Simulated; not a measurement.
Wavefunction ladder for C$_{3}$H$_{3}$FZn, SMILES `F[C]1=C[CH2][Zn]1`

```xyz
8

F     1.065    1.856   -1.439
C     0.207    1.145   -0.714
C     0.512   -0.049   -0.171
C    -0.539   -0.765    0.632
Zn   -1.576    0.904    0.110
H     1.502   -0.489   -0.311
H    -0.872   -1.710    0.205
H    -0.298   -0.890    1.687
```

Total charge 0; spin multiplicity 1. For Zn the d shell is correlated and the shells below it are frozen. Scalar relativity is left out up to krypton. The geometry is a stationary point of PBE0-D4/def2-TZVP. Frozen core, restricted reference.

| basis | HF (Eh) | MP2 corr. | CCSD corr. | (T) | CCSD(T) total |
| --- | --- | --- | --- | --- | --- |
| def2-SVP | -1992.04895 | -0.88892 | -0.89342 | -0.03140 | -1992.97377 |
| def2-TZVPP | -1992.54903 | -1.24169 | -1.20960 | -0.05080 | -1993.80943 |
| def2-QZVPP | -1992.59974 | -1.33118 | – | – | – |

Wall-clock times of runs on this molecule (8 atoms): PBE0-D4/def2-SVP single point, 0.65 s; PBE0-D4/def2-TZVP vibrational analysis, 61 s. They ran on 4 threads of Intel Xeon 6975P-C. The hosts were shared with other jobs. The program was a development build.
